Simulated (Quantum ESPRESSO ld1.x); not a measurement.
The radon ion Rn+, configuration [Hg] 6p3 7s2 (not the ground configuration). Method: scalar-relativistic Kohn-Sham, LDA (Slater exchange, Perdew-Wang correlation), spin-polarised, spherical densities, point nucleus; open shells are filled with parallel spins first; computed with ld1.x of Quantum ESPRESSO 7.5.

Unscreened Slater integrals over Kohn-Sham orbitals (cm^-1). They are taken over the spin-up orbitals. Empty in this configuration: 6d, 7p.

integral,value
"F0(7p,7p)",36610
"F2(7p,7p)",20194
"F0(7p,6d)",42437
"F2(7p,6d)",18120
"G1(7p,6d)",11847
"G3(7p,6d)",8977.0
"F0(7p,7s)",40383
"G1(7p,7s)",22937
"F0(7p,6p)",45615
"F2(7p,6p)",12461
"G0(7p,6p)",2358.2
"G2(7p,6p)",3330.6
"F0(6d,6d)",57164
"F2(6d,6d)",30473
"F4(6d,6d)",20327
"F0(6d,7s)",50544
"G2(6d,7s)",20457
"F0(6d,6p)",67273
"F2(6d,6p)",30708
"G1(6d,6p)",31388
"G3(6d,6p)",19796
"F0(7s,7s)",46605
"F0(7s,6p)",56193
"G1(7s,6p)",6421.6
"F0(6p,6p)",89578
"F2(6p,6p)",49092

Derived for the open shells (J is the average intra-shell exchange parameter used in DFT+U). 6p: J = F2/5 = 9818 cm^-1.

Run time: the calculation behind this took 0.93 s (wall time) on one thread (processor not recorded).
